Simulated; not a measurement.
Values are calculated unless marked as measured or tabulated.
Bk+, 96 electrons, occupied as [Rn] 5f10 (not the ground configuration). Level of theory: scalar-relativistic Kohn-Sham, PBE, spin-unpolarised, spherical densities, point nucleus (a radial shooting solver on a logarithmic mesh with Libxc functionals).

Unscreened Slater integrals over Kohn-Sham orbitals (hartree).

integral      value
F0(5f,5f)   0.70567
F2(5f,5f)   0.33635
F4(5f,5f)   0.21587
F6(5f,5f)   0.15727
F0(5f,6p)   0.58034
F2(5f,6p)   0.25529
G2(5f,6p)   0.17843
G4(5f,6p)   0.12819
F0(5f,6s)   0.67976
G3(5f,6s)   0.21466
F0(5f,5d)   0.85904
F2(5f,5d)   0.39330
F4(5f,5d)   0.25069
G1(5f,5d)   0.46193
G3(5f,5d)   0.28447
G5(5f,5d)   0.20271
F0(6p,6p)   0.52507
F2(6p,6p)   0.28488
F0(6p,6s)   0.58208
G1(6p,6s)   0.35189
F0(6p,5d)   0.64804
F2(6p,5d)   0.20501
G1(6p,5d)  0.057462
G3(6p,5d)  0.054803
F0(6s,6s)   0.67155
F0(6s,5d)   0.79411
G2(6s,5d)   0.13491
F0(5d,5d)    1.1367
F2(5d,5d)   0.60113
F4(5d,5d)   0.40989

Derived for the open shells (J is the average intra-shell exchange parameter used in DFT+U). 5f: F4/F2 = 0.642, F6/F2 = 0.468, J = (286 F2 + 195 F4 + 250 F6)/6435 = 0.02760 hartree.

Run time: the calculation behind this took 0.17 s on one thread (processor not recorded).
